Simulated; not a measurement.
Zn(CN)2 (ZnC₂N₂). The state is a singlet with charge 0. Geometry PBE0-D4/def2-SVP.

Cartesian coordinates in Å:
```
Zn 0.004 0.000 0.001
C 0.281 -1.867 -0.088
N 0.445 -3.015 -0.141
C -0.277 1.868 0.088
N -0.453 3.014 0.139
```

Estimate the orbital energies around the gap (eV) with PBE-D4/def2-TZVPD, revPBE-D4/def2-TZVP, r2SCAN-D4/def2-TZVP, PBE0-D4/def2-TZVPD, BHLYP-D4/def2-TZVP.


| orbital | PBE-D4/def2-TZVPD | revPBE-D4/def2-TZVP | r2SCAN-D4/def2-TZVP | PBE0-D4/def2-TZVPD | BHLYP-D4/def2-TZVP |
| --- | --- | --- | --- | --- | --- |
| HOMO−5 | -9.11 | -8.99 | -9.45 | -10.79 | -12.50 |
| HOMO−4 | -9.11 | -8.99 | -9.36 | -10.45 | -12.13 |
| HOMO−3 | -9.05 | -8.95 | -9.36 | -10.41 | -11.53 |
| HOMO−2 | -8.90 | -8.78 | -9.15 | -10.41 | -11.53 |
| HOMO−1 | -8.90 | -8.78 | -9.15 | -10.20 | -11.34 |
| HOMO | -8.73 | -8.64 | -9.13 | -10.20 | -11.34 |
| LUMO | -3.25 | -3.11 | -3.03 | -2.41 | -1.63 |
| LUMO+1 | -3.25 | -3.11 | -3.03 | -2.41 | -1.63 |
| LUMO+2 | -1.72 | -1.60 | -1.36 | -0.82 | -0.14 |
| LUMO+3 | -0.87 | -0.73 | -0.59 | 0.33 | 1.60 |
| LUMO+4 | -0.87 | -0.73 | -0.59 | 0.33 | 1.60 |
| LUMO+5 | 0.24 | 0.78 | 1.44 | 0.68 | 2.10 |

Time and hardware: 5 timed runs behind this (inputs of 5 atoms) took 1.2 to 2.9 s of wall time each (median 2.2 s), on 4 threads of Arm Neoverse V1. Among them: revPBE-D4/def2-TZVP single point, 1.2 s; r2SCAN-D4/def2-TZVP single point, 2.9 s. This isn't a like-for-like benchmark. The hosts were shared, and the program was a development build.
